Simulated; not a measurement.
Values are calculated unless marked as measured or tabulated.
The rutherfordium ion Rf4+, configuration [Rn] 5f14. Code: a radial shooting solver on a logarithmic mesh with Libxc functionals. Model: Dirac Kohn-Sham, PBEsol, spin-unpolarised, spherical densities, point nucleus.

Unscreened Slater integrals over Kohn-Sham orbitals (eV). Large and small components are both included.

| integral | value |
|---|---|
| F0(5f7/2,5f7/2) | 26.105 |
| F2(5f7/2,5f7/2) | 13.020 |
| F4(5f7/2,5f7/2) | 8.5417 |
| F6(5f7/2,5f7/2) | 6.2897 |
| F0(5f7/2,5f5/2) | 26.471 |
| F2(5f7/2,5f5/2) | 13.206 |
| F4(5f7/2,5f5/2) | 8.6681 |
| G2(5f7/2,5f5/2) | 13.178 |
| G4(5f7/2,5f5/2) | 8.6531 |
| G6(5f7/2,5f5/2) | 6.3746 |
| F0(5f7/2,6p3/2) | 19.076 |
| F2(5f7/2,6p3/2) | 7.8548 |
| G2(5f7/2,6p3/2) | 4.4304 |
| G4(5f7/2,6p3/2) | 3.3757 |
| F0(5f7/2,6p1/2) | 21.778 |
| G4(5f7/2,6p1/2) | 5.1443 |
| F0(5f5/2,5f5/2) | 26.852 |
| F2(5f5/2,5f5/2) | 13.412 |
| F4(5f5/2,5f5/2) | 8.8118 |
| F0(5f5/2,6p3/2) | 19.198 |
| F2(5f5/2,6p3/2) | 7.7389 |
| G2(5f5/2,6p3/2) | 4.1753 |
| G4(5f5/2,6p3/2) | 3.2109 |
| F0(5f5/2,6p1/2) | 21.965 |
| G2(5f5/2,6p1/2) | 6.7523 |
| F0(6p3/2,6p3/2) | 16.431 |
| F2(6p3/2,6p3/2) | 9.0395 |
| F0(6p3/2,6p1/2) | 17.743 |
| G2(6p3/2,6p1/2) | 8.7146 |
| F0(6p1/2,6p1/2) | 19.630 |

Timing: the run behind this took 0.21 s (wall time) on one thread (processor not recorded).
